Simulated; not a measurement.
CoH(CO)4 (C4HCoO4). Charge 0, multiplicity 3. Geometry r2SCAN-D4/def2-SVP; atoms count from 1.

Cartesian coordinates in Å:
```
Co -0.083 0.104 0.033
H 0.728 1.375 0.336
C -1.455 -1.110 -0.223
O -2.213 -1.946 -0.410
C 1.421 -0.894 -0.324
O 2.404 -1.440 -0.530
C -0.219 1.094 -1.628
O -0.430 2.064 -2.209
C -0.017 0.109 1.972
O -0.136 0.644 2.983
```

At PBE0-D4/def2-TZVP a singlet of charge 0 lies 1.74 eV below the triplet, each at its own geometry.

Estimate the Mulliken populations from the PBE0/def2-TZVP orbitals of the program.


```csv
atom,charge (e),spin (α − β),d electrons
Co1,0.01,1.54,7.76
H2,-0.08,0.02,–
C3,0.03,0.05,–
O4,-0.03,0.00,–
C5,0.02,0.06,–
O6,-0.04,-0.04,–
C7,0.11,0.15,–
O8,-0.06,0.04,–
C9,0.11,0.15,–
O10,-0.06,0.04,–
```
Mulliken values depend strongly on the basis.

Where does the spin sit?

Summed by element: Co 1.54, H 0.02, C 0.40, O 0.04, of 2 unpaired in all. Largest on single atoms: Co1 1.54, C7 0.15, C9 0.15.

And the Mayer bond orders between heavy atoms (over 0.3)?

Co1–C3 0.81 (1.85 Å); Co1–C5 0.79 (1.84 Å); Co1–C7 0.72 (1.94 Å); Co1–C9 0.72 (1.94 Å); C3–O4 2.34 (1.14 Å); C5–O6 2.34 (1.14 Å); C7–O8 2.33 (1.15 Å); C9–O10 2.33 (1.15 Å).
